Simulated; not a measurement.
System: TlCl, net charge 0, singlet state. SMILES: [Cl][Tl]
Structure (B3LYP-D3(BJ)/def2-TZVP minimum search):
```
Cl
Tl 1 2.5322
```

Wanted: atomisation energy, in kcal/mol. Terms: no spin-orbit coupling; UHF or UKS for open shells; six Cartesian d functions in 6-31G* and its kin unless marked 5d; def2 sets with scalar-relativistic core potentials past Kr; atomisation electronic, to ground-state atoms; LANL2DZ with its own core potentials from Na on. First-principles rows: single points at B3LYP-D3(BJ) geometries.

| species | coefficient | E at B3LYP/6-31G* with LANL2DZ past Ar, Eh | E at wB97M-V/def2-TZVPD, Eh |
|---|---|---|---|
| [Cl][Tl] | -1 | -511.88263 | -632.70779 |
| Cl atom | +1 | -460.13624 | -460.12609 |
| Tl atom | +1 | -51.58738 | -172.41887 |

 1 Eh = 627.5095 kcal/mol.

Question: Work the quantity out at each level.

Answer: 
- B3LYP/6-31G* with LANL2DZ past Ar: the sum of coefficient times E is 0.15901 Eh, or 99.78 kcal/mol. Result: 99.8 kcal/mol.
- wB97M-V/def2-TZVPD: the sum of coefficient times E is 0.16283 Eh, or 102.18 kcal/mol. Result: 102.2 kcal/mol.
